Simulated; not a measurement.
These are the eigenvalues of the occupied orbitals of an atom or ion with whole-number occupations (hartree). Calculated with a radial shooting solver on a logarithmic mesh with Libxc functionals: Dirac Kohn-Sham, PBEsol, spin-unpolarised, spherical densities, finite nucleus; Fermi nuclear charge, rms radius of each element as measured or else 0.836 A^(1/3) + 0.57 fm.

1s1/2: -4627.941
2s1/2: -990.6896
2p1/2: -963.0804
2p3/2: -805.7376
3s1/2: -353.8577
3p1/2: -341.5322
3p3/2: -303.3969
3d3/2: -284.4293
3d5/2: -276.6247
4s1/2: -175.9803

Which element is it, and in what charge state? The configuration may be excited. Open shells, if any, fill j = l - 1/2 first.

Answer. Z = 94, plutonium, charge +64: Pu64+ in [Ar] 3d10 4s2. The list shows which subshells hold electrons but not how many an open one holds; the 1s level, -4627.9 hartree, gives Z - s = 96.2 by -(Z - s)^2/2, which with screening and relativity narrows Z to a few neighbours, and the depths of the outer levels then fix element, charge and occupations together.

Timing: the run behind this took 0.09 s (wall time) on one thread (processor not recorded).
